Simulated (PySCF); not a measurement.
**Electron correlation in Es (einsteinium, neutral)**

[Rn] 5f10 6d1 7s2, one real determinant (an excited configuration). Computed with PySCF 2.14 in cc-pVDZ-X2C, with the spin-free X2C one-electron Hamiltonian (Gaussian nucleus). Frozen: [Xe] 4f14 5d10; 21 electrons correlated.

```json
{"level": "CCSD", "correlation energy (mhartree)": "-647.30"}
{"level": "(T)", "correlation energy (mhartree)": "-21.69"}
{"level": "CCSD(T)", "correlation energy (mhartree)": "-668.99"}
```

Diagnostics: T1 = 0.021, D1 = 0.1000, largest double amplitude 0.077.

Task: Is a single reference adequate?

Result: Mostly. T1 lies below 0.03, but a double amplitude of this size points to a near-degeneracy that CCSD handles and MP2 describes poorly.

The reference is one real determinant that mixes LS terms of this configuration.
